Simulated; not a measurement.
A set of 12 reactions (substitution), with CCSD(T)/CBS values in kJ/mol:

```
                                                                                         reaction     ΔE
                                                    `C=COCCO` + `C=C(N)S` → `C=CNC(=C)S` + `OCCO`   -5.2
                                 `C[O][SnH]([OH])[OH]` + `CSCO` → `COCSC` + `[OH][SnH]([OH])[OH]`  -18.2
                                                    `CC(C)CCC(C)C` + `BN` → `BNC(C)C` + `CCC(C)C`   17.5
                                                                  `SCCS` + CH₃OH → `COCS` + CH₃SH   33.7
`C[SiH](C)[SiH2]F` + `[NH]=[V]([NH2])([OH])[OH]` → `C[N]=[V]([NH2])([OH])[OH]` + `C[SiH2][SiH2]F`   40.6
                            `CO[SiH2]SC` + `O[SiH2][S][GeH3]` → `CO[SiH2][S][GeH3]` + `CS[SiH2]O`    2.1
                               `BN([SiH3])CC` + `[NH2][Cd][SH]` → `C[S][Cd][NH2]` + `BN(C)[SiH3]`   34.4
                                                    `CCC(C)CS` + `FC1BN1` → `CN1BC1F` + `CC(C)CS`    9.3
                                                                `N=CNBCl` + H₂S → `N=CS` + `NBCl`  -13.5
                                        `C=CC(N)[SeH]` + `BN[SiH3]` → `BN([SiH3])C=C` + `NC[SeH]`   29.9
                                `OC[SiH2][TeH]` + `C1N[SiH2]O1` → `OCN1CO[SiH2]1` + `[SiH3][TeH]`   12.8
                                                     `N=CNBCl` + `CC[SeH]` → `CC[Se]C=N` + `NBCl`  -21.7
```

Gas-phase electronic energies from the program, PBE0-D4/def2-TZVP geometries. CCSD(T)/CBS adds triple-zeta CCSD(T) − MP2 to the extrapolated MP2 energy (def2 sets, frozen cores). Small cases extrapolate CCSD(T) itself. Functionals use def2-TZVPP. B3LYP here is the variant with VWN-RPA as its local correlation; programs differ in this. def2 core potentials past Kr. For Cd, Ge, Se, Sn, Te, V outer-core shells are correlated without core-valence functions, which leaves a few kJ/mol of doubt a bond. Scalar relativity is left out up to krypton. Each species was taken in one conformer, which may not be the lowest.

(1) Give the mean, mean absolute and largest difference (level minus CCSD(T)/CBS, kJ/mol) for: PBE-D4, r2SCAN-D4, B3LYP-D4, ωB97M-V, B2PLYP, PBE, r2SCAN, B3LYP, MP2/def2-TZVPP, CCSD/def2-TZVPP, HF/def2-QZVPP, MP2/def2-QZVPP, SCS-MP2/def2-QZVPP, HF/CBS(def2). (Best estimate.)

The largest T1 diagnostic in the set is 0.030, for `[NH]=[V]([NH2])([OH])[OH]` (customary mark 0.02).

CCSD(T)/CBS is a level of theory with its own doubt, and the functionals carry their triple-zeta basis error, so these figures describe this set and don't rank the functionals.

## Answers

(1) The calculation gave: 
```
             level  mean  mean absolute  largest
            PBE-D4  -4.2            4.3     -8.9
         r2SCAN-D4  -2.8            3.0    -10.2
          B3LYP-D4  -3.2            3.6     -9.8
           ωB97M-V   0.2            2.1      6.6
            B2PLYP  -3.5            3.6     -9.2
               PBE  -5.1            5.2    -11.9
            r2SCAN  -3.1            3.3    -10.9
             B3LYP  -4.6            5.1    -14.8
    MP2/def2-TZVPP  -1.7            2.9    -14.5
   CCSD/def2-TZVPP  -0.2            2.4     -5.7
     HF/def2-QZVPP  -1.0            7.4     18.1
    MP2/def2-QZVPP  -1.3            2.9    -13.5
SCS-MP2/def2-QZVPP  -2.0            2.3    -15.0
      HF/CBS(def2)  -1.0            7.4     18.1
```

Wall-clock times of runs on species here (3 to 26 atoms): PBE-D4/def2-TZVPP single point (46 runs), 0.2 to 24 s each on 2 to 6 threads, plus one NVIDIA H100 GPU for 10 of the runs; B3LYP-D4/def2-TZVPP single point (46 runs), 0.25 to 16 s each on 2 to 6 threads, plus one NVIDIA H100 GPU for 10 of the runs; B97M-V/def2-TZVPP single point (33 runs), 0.55 to 24 s each on 2 to 6 threads, plus one NVIDIA H100 GPU for 5 of the runs; MP2/def2-QZVPP single point (38 runs), 3.6 to 66 s each on 2 to 6 threads, plus one NVIDIA H100 GPU for 10 of the runs; PBE0-D4/def2-TZVP relaxation (46 runs), 0.6 to 82 s each on 2 to 6 threads, plus one NVIDIA H100 GPU for 11 of the runs; PBE0-D4/def2-TZVP vibrational analysis (30 runs), 2.9 s to 9.2 min each on 2 to 4 threads, plus one NVIDIA H100 GPU for 2 of the runs. They ran on various AMD EPYC, Arm Neoverse and Intel Xeon processors (where recorded). Some hosts and some GPUs were shared with other jobs. The program was a development build.
